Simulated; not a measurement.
All-electron atom: Re+ in [Xe] 4f14 5d5 6s1 (the NIST ground configuration).

Method: Dirac Kohn-Sham, BP86, spin-unpolarised, spherical densities, point nucleus; open shells fill j = l - 1/2 first; computed with a radial shooting solver on a logarithmic mesh with Libxc functionals.

Energy parts (eV):
total: -454962.14
kinetic: 514643.60
electron-nucleus: -1137753.59
Hartree: 177258.33
exchange-correlation: -9110.47

Orbitals (lengths in bohr, moments of r in powers of bohr; <r^-3> diverges for s and p1/2; r(90%) holds 90 % of the orbital's charge):
orbital,occ.,eigenvalue (eV),<r^4>,r(90%),<r^-3>
1s1/2,2,-71579.58,5.453e-07,0.0329,-
2s1/2,2,-12407.31,0.00008118,0.118,-
2p1/2,2,-11871.33,0.00004878,0.104,-
2p3/2,4,-10430.94,0.00007193,0.115,17110
3s1/2,2,-2878.058,0.002990,0.290,-
3p1/2,2,-2639.020,0.002633,0.281,-
3p3/2,4,-2326.239,0.003509,0.302,3892
3d3/2,4,-1925.191,0.002372,0.275,674.2
3d5/2,6,-1857.319,0.002588,0.281,570.6
4s1/2,2,-606.4140,0.06973,0.633,-
4p1/2,2,-506.7263,0.07589,0.647,-
4p3/2,4,-433.7478,0.1011,0.695,908.9
4d3/2,4,-270.2230,0.1282,0.739,138.6
4d5/2,6,-256.7439,0.1403,0.756,114.8
4f5/2,6,-51.0267,0.3906,0.948,21.57
4f7/2,8,-48.5151,0.4191,0.963,20.54
5s1/2,2,-92.5681,2.150,1.49,-
5p1/2,2,-62.4861,3.303,1.66,-
5p3/2,4,-51.5283,4.717,1.81,133.7
5d3/2,4,-13.4136,29.83,2.87,9.776
5d5/2,1,-12.4991,34.99,2.99,7.769
6s1/2,1,-12.7799,129.4,4.17,-

The highest occupied level is 5d5/2 at -12.499 eV. The density falls to 0.001 e/bohr^3 at r = 4.23 bohr. For comparison, the ionisation energy in NIST's Atomic Spectra Database is 16.6 eV (semi-empirical). In exact Kohn-Sham theory the highest level is minus the ionisation energy, but local and semilocal functionals leave it too shallow, through self-interaction and a potential that decays too fast; potentials with the right tail come closer.

Beside tabulated values, note that spin-unpolarised runs miss the spin-polarisation part of the exchange energy of open shells.

Timing: the calculation behind this took 0.27 s of wall time on one thread (processor not recorded).
